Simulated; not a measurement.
`[AlH2][SiH2]BC[SiH3]` + `BO` → `BOB[SiH2][AlH2]` + `C[SiH3]`  (ligand exchange at a B–C bond)

Gas-phase electronic energies from the program, PBE0-D4/def2-TZVP geometries. CBS: MP2 limit from def2 TZ/QZ plus the TZ coupled-cluster correction, frozen cores. This one scheme is used for every species. Functionals use def2-TZVPP. B3LYP here is the variant with VWN-RPA as its local correlation; programs differ in this. Each species was taken in one conformer, which may not be the lowest.

```tsv
level	ΔE (eV)
r2SCAN-D4	-0.89
B3LYP-D4	-0.95
PBE0	-0.88
B3LYP	-1.04
HF/def2-TZVPP	-1.07
CCSD(T)/def2-TZVPP	-0.82
SCS-MP2/def2-QZVPP	-0.87
MP2/CBS(def2)	-0.81
```

(1) What does CCSD(T)/CBS give? (Estimate.)

Largest T1 diagnostic among the species: 0.017.

Results:

(1) Computed: -0.84 eV. The listed levels differ from it by -0.05, -0.11, -0.04, -0.20, -0.23, 0.02, -0.03, 0.03 eV.

The D4 term adds +0.09 eV with B3LYP and +0.05 eV with PBE0; it sums over pairs of atoms, weighted by their polarisabilities, and B3LYP, whose exchange is more repulsive, gets the larger term. In def2-TZVPP, CCSD(T) changes the Hartree–Fock value by +0.25 eV (the triples alone add +0.03 eV) and MP2 changes it by +0.28 eV.

CCSD(T)/CBS has its own doubt, a few kJ/mol and more with outer-core shells, so smaller differences from it don't rank the levels.

Wall-clock times of runs on species here (5 to 15 atoms): PBE0-D4/def2-TZVPP single point (4 runs), 0.65 to 5 s each; CCSD(T)/def2-TZVPP single point (4 runs), 2.5 s to 17 min each. They ran on 2 to 4 threads of Arm Neoverse V2 (where recorded). Some hosts were shared, and the program was a development build.
